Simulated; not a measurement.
C7H17In⁺, that is InEt2(nPr) with one electron fewer, relaxed as a doublet with UKS PBE-D4/def2-SVP, starting from the PBE-D4/def2-SVP geometry of the neutral singlet. Force threshold 0.03 eV/Å.

In the def2 sets In takes a core potential; there is no spin–orbit coupling. The relaxation made no stability test and no search for a lower SCF solution.

Start:

```
atom   x (Å)   y (Å)   z (Å)
 In1   0.216   0.553   0.357
  C2   2.346   0.146   0.821
  C3   2.680   0.368   2.303
  H4   2.967   0.804   0.177
  H5   2.568  -0.900   0.521
  H6   3.752   0.164   2.526
  H7   2.485   1.412   2.627
  H8   2.088  -0.293   2.971
  C9  -0.405   2.592  -0.252
 C10  -0.097   2.885  -1.727
 H11   0.121   3.316   0.407
 H12  -1.490   2.700  -0.046
 H13  -0.396   3.916  -2.022
 H14   0.987   2.793  -1.956
 H15  -0.631   2.194  -2.413
 C16  -1.260  -1.097   0.431
 C17  -1.224  -1.983  -0.825
 C18  -2.239  -3.132  -0.788
 H19  -2.272  -0.657   0.566
 H20  -1.051  -1.708   1.336
 H21  -0.204  -2.408  -0.964
 H22  -1.414  -1.368  -1.734
 H23  -3.276  -2.745  -0.696
 H24  -2.193  -3.757  -1.705
 H25  -2.057  -3.796   0.083
```

Problem. Estimate the energy that the relaxation releases and the steps that it takes.

Solution. 65.3 kJ/mol, in 32 steps; 1.8 min on 4 threads of Arm Neoverse V2 on a shared host. The force fell under the threshold at step 17, but the optimiser went on and released 0.012 eV more. No frequencies were taken in this run, so the end may be a saddle point.

Problem. Does the start keep its bonding?

Solution. By distances, no bond broke or formed. The bond that changes most is In1–C9, from 2.22 to 2.61 Å (atoms count from 1).

Problem. Predict the relaxed structure.

Solution. 
```xyz
25

In    0.569   -0.248    0.685
C     2.671    0.205    1.063
C     2.928    1.241    2.155
H     3.066    0.518    0.073
H     3.114   -0.786    1.303
H     4.022    1.393    2.268
H     2.495    2.234    1.918
H     2.544    0.926    3.146
C    -0.265    2.153    0.090
C    -0.210    2.237   -1.392
H     0.512    2.668    0.686
H    -1.251    2.058    0.582
H    -0.574    3.250   -1.702
H     0.816    2.153   -1.804
H    -0.885    1.518   -1.901
C    -1.293   -1.329    0.341
C    -1.355   -1.986   -1.046
C    -2.669   -2.757   -1.235
H    -2.111   -0.598    0.502
H    -1.338   -2.077    1.162
H    -0.499   -2.681   -1.185
H    -1.263   -1.217   -1.844
H    -3.547   -2.086   -1.148
H    -2.701   -3.230   -2.237
H    -2.777   -3.560   -0.478
```
Bond lengths: 4 × C–C 1.49 to 1.54 Å; 3 × C–In 2.18 to 2.61 Å; 17 × C–H 1.11 to 1.12 Å.
